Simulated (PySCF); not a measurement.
H3Al, triplet, geometry from GFN2-xTB (such geometries of metal compounds can be far from the true shape) (a higher spin typed on purpose: for a closed-shell molecule this is an excited state).

PySCF was given this input:
```python
from pyscf import gto, scf, dft

mol = gto.Mole()
mol.atom = '''
    Al   -0.008521    0.116017    0.094059
    H     0.592355   -1.441775    0.613279
    H    -0.412095    1.227768   -0.982922
    H    -0.069489   -1.294210   -0.853122
'''
mol.basis = '3-21g'
mol.charge = 0
mol.spin = 2
mol.verbose = 5
mol.build()

mf = dft.UKS(mol)
mf.xc = 'pbe'
mf.disp = 'd4'
mf.kernel()
```

### Question
What total energy does PySCF with PBE-D4/3-21G give?

### Answer
-242.537602 Ha

### Question
Give the Mulliken (on the basis functions themselves) charges in atom order at the level PBE-D4/3-21G.

### Answer
Al1 0.19, H2 -0.06, H3 -0.09, H4 -0.04

### Question
Estimate the HOMO energy that PBE-D4/3-21G returns for this input.

### Answer
-3.57 eV

These values belong to the state on which the SCF converged, which isn't shown to be the lowest.
